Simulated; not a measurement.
Reactions of `COC1O[SiH2]1`.

Computed with an electronic-structure code on PBE0-D4/def2-TZVP structures; ΔE is electronic, products minus reactants. CCSD(T)/CBS is the MP2 limit (def2-TZVPP, def2-QZVPP) plus CCSD(T) − MP2 in def2-TZVPP, frozen cores. This one scheme is used for every species, atoms too. For atomizations the MP2-based limit and the directly extrapolated one differ by several kJ/mol either way, and by 10 to 25 for some Ge, Se and Sn compounds, so smaller differences from it don't rank the levels. Functionals use def2-TZVPP. Open shells (•) are unrestricted, without spin–orbit coupling. Spin–orbit coupling would lower the free atoms: a little for C, O, Si. For Br outer-core shells are correlated without core-valence functions, so the limit isn't a true one: a few kJ/mol of doubt a bond, and 10 to 20 or more in all where bonds break to atoms. Scalar relativity is left out up to krypton. Each species was taken in one conformer, which may not be the lowest.

```csv
reaction,CCSD(T)/CBS(def2) (kcal/mol)
`COC1O[SiH2]1` → `O=C(O)C[SiH3]`,-35.4
`COC1O[SiH2]1` + H–F → `FC1O[SiH2]1` + CH₃OH,6.5
`COC1O[SiH2]1` → `O=COC[SiH3]`,-15.1
`COC1O[SiH2]1` → `O=CC[SiH2]O`,-53.3
`COC1O[SiH2]1` → `O/C=C/[SiH2]O`,-45.3
`COC1O[SiH2]1` → 2 C• + 6 H• + 2 O• + Si•,976.1
`COC1O[SiH2]1` + HBr → `BrC1O[SiH2]1` + CH₃OH,?
`COC1O[SiH2]1` → `OC(O)=C[SiH3]`,?
`COC1O[SiH2]1` → `[SiH3]OC1CO1`,?
`COC1O[SiH2]1` → `CC(=O)O[SiH3]`,-56.4
```

(1) Fill in the missing values. (Estimate.)

Largest T1 diagnostic: 0.015, for `O=COC[SiH3]`.

Results:

(1) Computed: `COC1O[SiH2]1` + HBr → `BrC1O[SiH2]1` + CH₃OH: +1.0 kcal/mol; `COC1O[SiH2]1` → `OC(O)=C[SiH3]`: -13.9 kcal/mol; `COC1O[SiH2]1` → `[SiH3]OC1CO1`: -12.5 kcal/mol.

Wall-clock times of runs on species here (2 to 11 atoms): PBE0-D4/def2-TZVPP single point (13 runs), 0.15 to 2.9 s each; MP2/def2-QZVPP single point (10 runs), 7.5 to 22 s each; PBE0-D4/def2-TZVP relaxation (13 runs), 0.76 to 36 s each; PBE0-D4/def2-TZVP vibrational analysis (8 runs), 1.2 s to 2.4 min each. They ran on 2 to 4 threads of various AMD EPYC, Arm Neoverse and Intel Xeon processors (where recorded). Some hosts were shared, and the program was a development build.
